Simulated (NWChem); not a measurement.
## Ionisation of C$_{2}$HCl$_{2}$

```xyz
5

Cl    -2.1708    -0.0609     0.0000
C     -0.5402     0.2739     0.0000
C      0.5526    -0.4664     0.0000
Cl     2.1351     0.2207     0.0000
H      0.5320    -1.5626     0.0000
```
Charge 0, spin multiplicity 2.

Everything below was run with NWChem. All single points use one geometry, from UPBE0/def2-SVP, a minimum by its harmonic frequencies.

Basis set: def2-TZVP. The species with one electron less has spin multiplicity 3 and keeps the geometry of the parent. Δ marks differences of total energies (open shells unrestricted). −ε marks an orbital energy of the parent. That orbital need not have the symmetry of the hole or added electron in the Δ rows.

B3LYP has NWChem's definition, with VWN1-RPA local correlation. The structure started from a generated list of species. The unpaired electrons of the parent sit in orbitals of symmetry a' (Cs labels of the run); other states weren't searched. No SCF solution was tested for a lower state.

Q: For the first vertical ionisation energy, ΔLDA (SVWN5) gives 9.52 eV and ΔB3LYP gives 9.51 eV. What do −ε(beta HOMO) of LDA (SVWN5), −ε(beta HOMO) of PBE give?

A: −ε(beta HOMO) of LDA (SVWN5): 6.30 eV; −ε(beta HOMO) of PBE: 6.15 eV.
